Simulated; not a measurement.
Correlation energies of C$_{2}$H$_{3}$BClGaO, SMILES `OC1=[C]([GaH2])B1Cl` by basis set

Cartesian coordinates in Å:
```
O -0.5350 -0.5917 -2.2557
C 0.2514 -0.4109 -1.2096
C 0.1712 -0.0034 0.0867
Ga -0.8104 0.6334 1.6227
B 1.4940 -0.4026 -0.4710
Cl 3.1917 -0.6272 -0.2385
H -1.4442 -0.3624 -2.0208
H -0.9339 2.1758 1.8508
H -1.3847 -0.4110 2.6353
```

The species carries charge 0 and has multiplicity 1. Correlated methods include outer-core shells of Ga, which these sets cover unevenly. Scalar relativity is left out up to krypton. The geometry is a stationary point of PBE0-D4/def2-TZVP. It is one conformer, not always the lowest. Frozen core, restricted reference.

```tsv
basis	HF (Eh)	MP2 corr.	CCSD corr.	(T)	CCSD(T) total
def2-SVP	-2559.23375	-0.85432	?	?	?
def2-TZVPP	?	?	-1.06770	-0.05010	?
def2-QZVPP	-2559.90224	-1.35317	–	–	–
```

Question: Fill in the withheld values. (An estimate is asked.)

Answer: Computed: def2-SVP CCSD corr.: -0.87982; def2-SVP (T): -0.03128; def2-SVP CCSD(T) total: -2560.14485; def2-TZVPP HF (Eh): -2559.84167; def2-TZVPP MP2 corr.: -1.04207; def2-TZVPP CCSD(T) total: -2560.95947.

Wall times of runs on this molecule (9 atoms): CCSD(T)/def2-SVP single point, 1.7 s; PBE0-D4/def2-TZVP vibrational analysis, 94 s. They ran on one NVIDIA H100 GPU, with 2 threads of AMD EPYC 7R13. The hosts and some GPUs were shared, and the program was a development build.
